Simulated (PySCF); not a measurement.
**Sg¹⁰¹⁺: fine-structure interval**

Sg¹⁰¹⁺ [He] 2s2 2p1 [2p1/2^1, M_J = 1/2] → Sg¹⁰¹⁺ [He] 2s2 2p1 [2p3/2^1, M_J = 3/2], as a difference of total energies. Computed with PySCF 2.14 in an uncontracted even-tempered set (15 s from 120 bohr⁻², ratio 2.4; 14 p from 150 bohr⁻², ratio 2.4; 5 d from 480 bohr⁻², ratio 2.6; 4 f from 720 bohr⁻², ratio 2.6), with the two-component X2C-1e Hamiltonian. Correlated levels: nothing frozen; the 22 highest virtual spinors dropped. "Screened" scales the spin-orbit matrix elements by Boettger's factors to mimic the two-electron term; Breit and QED terms are absent.

```csv
method,fine-structure interval (cm⁻¹)
GHF (screened spin-orbit),68331000
GMP2 (screened spin-orbit),68299000
GHF (bare spin-orbit),70130000
```
